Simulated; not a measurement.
Values are calculated unless marked as measured or tabulated.
Question: Coulomb parameter of the 4f shell of the erbium ion Er3+ in the model configuration [Xe] 4f10 6s1, as a second difference U = [E(n + 0.5) + E(n - 0.5) - 2 E(n)] / (0.5)^2 with all orbitals relaxed. "Bare": the charge of the atom changes with n. "Screened": the 6s shell takes up the change at fixed total charge, which measures U(4f,4f) + U(6s,6s) - 2 U(4f,6s). Level of theory: Dirac Kohn-Sham, PBE, spin-unpolarised, spherical densities, point nucleus; open shells are shared between the two j in proportion to 2j + 1 (a radial shooting solver on a logarithmic mesh with Libxc functionals). Estimate both.

Answer: U(bare) = 20.961 eV, U(screened by 6s) = 8.962 eV.

Run times: 5 timed runs behind this needed 0.13 to 0.16 s of wall time each (median 0.13 s), on one thread (processor not recorded).
